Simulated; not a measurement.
Fl, configuration [Rn] 5f14 6d10 7s2 7p2 (a chosen configuration; the ground configuration is not known).

All-electron calculation, scalar-relativistic Kohn-Sham, PBEsol, spin-unpolarised, spherical densities, point nucleus. Program: a radial shooting solver on a logarithmic mesh with Libxc functionals.

Energy parts (hartree):
total: -49424.6904
kinetic: 68198.2614
electron-nucleus: -134339.8402
Hartree: 17415.4431
exchange-correlation: -698.5546

Orbitals (lengths in bohr, moments of r in powers of bohr; r(max) is where P^2 peaks; r(90%) holds 90 % of the orbital's charge):
orbital  occ.  eigenvalue (hartree)  r(90%)      <r^4>    r(max)   <1/r>
1s          2             -7491.371  0.0180  5.357e-08  0.004912   203.5
2s          2             -1540.281  0.0626  6.436e-06   0.03274   47.72
2p          6             -1128.854  0.0669  8.426e-06   0.03108   32.16
3s          2             -414.3150   0.153  0.0002320   0.09547   16.75
3p          6             -305.1644   0.172  0.0003656    0.1055   12.60
3d         10             -243.9081   0.164  0.0002975   0.08760   11.29
4s          2             -119.4656   0.316   0.004332    0.2121   7.269
4p          6             -84.31070   0.362   0.007403    0.2407   5.738
4d         10             -61.03236   0.382   0.009026    0.2437   5.120
4f         14             -39.74381   0.373   0.008104    0.2049   4.754
5s          2             -31.63936   0.611    0.06172    0.4219   3.439
5p          6             -19.91326   0.719     0.1179    0.4889   2.750
5d         10             -11.37588   0.823     0.1998    0.5372   2.351
5f         14              -3.60850    1.01     0.4510    0.5885   1.924
6s          2              -6.06450    1.23      1.021    0.8295   1.578
6p          6              -2.84613    1.57      2.691     1.016   1.196
6d         10              -0.62866    2.31      12.66     1.295  0.8381
7s          2              -0.58285    3.11      41.14     1.869  0.5979
7p          2              -0.11855    5.49      397.7     2.836  0.3508

The highest occupied level is 7p at -3.226 eV. Summed over all electrons, <r^2> = 93.58 bohr^2, which gives a Langevin (diamagnetic) susceptibility term of -74.1 x 10^-6 cm^3/mol.

Run on one thread of a shared host, so times are rough (Intel(R) Xeon(R) 6975P-C): 0.18 s of CPU time, 0.18 s wall, 15 iterations on 2728 mesh points.
